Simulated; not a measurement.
Input (r2SCAN0/def2-TZVPD):

Input:
```yaml
crystal:
  periodic: [false, false, false]
  atoms:
    - {symbol: Si, position_ang: [0.03858894, 1.07081038, 0.72376411]}
    - {symbol: H, position_ang: [-0.40589420, 2.33326445, 0.05968674]}
    - {symbol: Si, position_ang: [-0.00464664, -0.97687689, -0.56564405]}
    - {symbol: H, position_ang: [0.89622569, -0.58553979, -1.66984495]}
    - {symbol: H, position_ang: [-1.44007183, -1.01126025, -0.91542632]}
    - {symbol: H, position_ang: [0.47454813, -2.05153326, 0.31190368]}
basis:
  gaussian:
    orbitals: def2-TZVPD
hamiltonian:
  xc: {name: r2SCAN0}
total_charge: 1
magnetization: {spin_polarized: true, initial_magnetization: 1}
output: {forces: true}
```

End of the output:

```
integrals: 0.04 GiB planned
796 factors; their error is unknown
mean field: 0.53 GiB planned
mean field evaluation 1: about -15806.9844 eV, gradient 1.4e1 eV
mean field evaluation 2: about -15807.7000 eV, gradient 1.1e1 eV
mean field evaluation 4: about -15808.5771 eV, gradient 3.7e-1 eV
mean field evaluation 8: about -15808.5849 eV, gradient 6.8e-2 eV
mean field evaluation 16: about -15808.5849 eV, gradient 5.8e-5 eV
mean field -15808.58491049 eV, -580.9547800166 hartree, gradient 5.8e-5 eV, S^2 0.757825; 1 other end points of the search recorded, 0 dependent functions left out
the calculation of the forces begins
reference -15808.58492213 eV, -580.9547804444 hartree; 16, 15 occupied and 106, 107 virtual orbitals, 796 factors
Total energy: -15808.58492213 eV, -580.9547804444 hartree
Atom 0 at     0.038589     1.070810     0.723764 Å, force    -0.050506    -0.094437    -0.209699 eV/Å
Atom 1 at    -0.405894     2.333264     0.059687 Å, force     0.039023    -0.078779     0.076391 eV/Å
Atom 2 at    -0.004647    -0.976877    -0.565644 Å, force     0.010283     0.158129     0.121077 eV/Å
Atom 3 at     0.896226    -0.585540    -1.669845 Å, force    -0.027709    -0.008075     0.026020 eV/Å
Atom 4 at    -1.440072    -1.011260    -0.915426 Å, force     0.038372     0.003967     0.004681 eV/Å
Atom 5 at     0.474548    -2.051533     0.311904 Å, force    -0.009462     0.019194    -0.018470 eV/Å
Dipole moment:     0.001846     0.339043     0.197040 e Å
```
